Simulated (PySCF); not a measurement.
Compound: C₃H₆FNSi.
Atom-mapped SMILES: `[NH2:1][SiH2:2][C:3]#[C:4][CH2:5][F:6]` (hydrogens: H7, H8 on N1; H9, H10 on Si2; H11, H12 on C5)

Method: PySCF, PBE0-D3(BJ)/def2-SVP geometry optimisation, gas phase; density fitting, grid level 1; the optimiser is geomeTRIC in internal coordinates, started from a GFN2-xTB structure with every atom displaced at random (about 0.01 Å).

Geometry at step 2:
```
atom  x, y, z in Å
N1      2.6760    0.1780    0.4231
Si2     1.5735   -0.9361   -0.3073
C3     -0.1945   -0.4080   -0.1915
C4     -1.3284    0.0312   -0.0764
C5     -2.6621    0.5936    0.0952
F6     -2.6254    1.7885    0.7687
H7      2.6478    0.2839    1.4323
H8      2.7686    1.0908   -0.0120
H9      1.6986   -2.2492    0.3847
H10     1.9156   -1.0489   -1.7529
H11    -3.1320    0.7585   -0.8910
H12    -3.2977   -0.1097    0.6616
```

Question: What forces act on the atoms?

Answer: 
```tsv
atom	Fx (eV/Å)	Fy (eV/Å)	Fz (eV/Å)
N1	-0.019	0.003	-0.022
Si2	-0.033	0.035	0.023
C3	-0.184	0.063	-0.013
C4	0.210	-0.008	0.043
C5	-0.020	0.013	-0.008
F6	0.000	-0.033	-0.013
H7	0.003	-0.015	0.001
H8	0.027	-0.003	0.004
H9	0.009	-0.009	-0.007
H10	-0.003	-0.019	-0.004
H11	0.007	-0.013	0.010
H12	0.002	-0.015	-0.014
```

The largest, 0.21 eV/Å, acts on C4; the rms over all components is 0.051 eV/Å. The forces sum to zero within rounding, as they must for an isolated molecule in no field.

Question: Give the force on C4 in Eh/bohr and in nN.

Answer: 0.214 eV/Å ÷ 51.422 = 0.00417 Eh/bohr, and 0.214 eV/Å × 1.602 = 0.34 nN.

Question: How far is this geometry from the end of the optimisation?

Answer: 0.006 eV above it, and 0.084 Å rms away after alignment. The bonds farthest from their final lengths, with half the difference of the two atoms' forces along the bond (positive lengthens):

```
  bond  now (Å)  final (Å)  force along bond (eV/Å)
N1–Si2    1.729      1.726                    -0.02
 C3≡C4    1.221      1.219                    -0.19
 C5–F6    1.372      1.370                    -0.02
```

The angle farthest from its final value is Si2–C3–C4, 175.1° against 177.9°.

The cost below is that of the whole optimisation. Hardware: Arm Neoverse V2, one thread, shared host with 96 logical CPUs at a one-minute load of 34. Cost: 44 s of wall time, 0.50 GiB resident at most.
